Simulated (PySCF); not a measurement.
Precursor series Nb Cl-F. Isolated molecules, 0 K electronic values unless said otherwise.

The dipole moment from two functionals at the same geometries (PBE-D3(BJ)/def2-SVP), both in PySCF: PBE-D3(BJ)/def2-TZVP and TPSSh-D3(BJ)/def2-TZVP. One isomer of each member was run. They are trigonal bipyramids in which F takes the axial sites first, except the member with four F, whose geometry is close to a square pyramid with Cl at the apex. Its dipole belongs to that shape and may differ in a trigonal bipyramid. 

```csv
species,PBE-D3(BJ)/def2-TZVP (D),TPSSh-D3(BJ)/def2-TZVP (D)
0 of 5 Cl replaced by F ([Nb(Cl)5]),0.00,0.00
1 of 5 Cl replaced by F ([Nb(Cl)4(F)]),0.19,0.20
2 of 5 Cl replaced by F,0.00,0.00
3 of 5 Cl replaced by F ([Nb(Cl)2(F)3]),0.66,0.67
4 of 5 Cl replaced by F ([Nb(Cl)(F)4]),1.32,1.36
5 of 5 Cl replaced by F,0.00,0.00
```

Over these rows, which are the whole series, PBE minus TPSSh-D3(BJ): mean -0.01 D, from -0.03 D to 0.00 D.
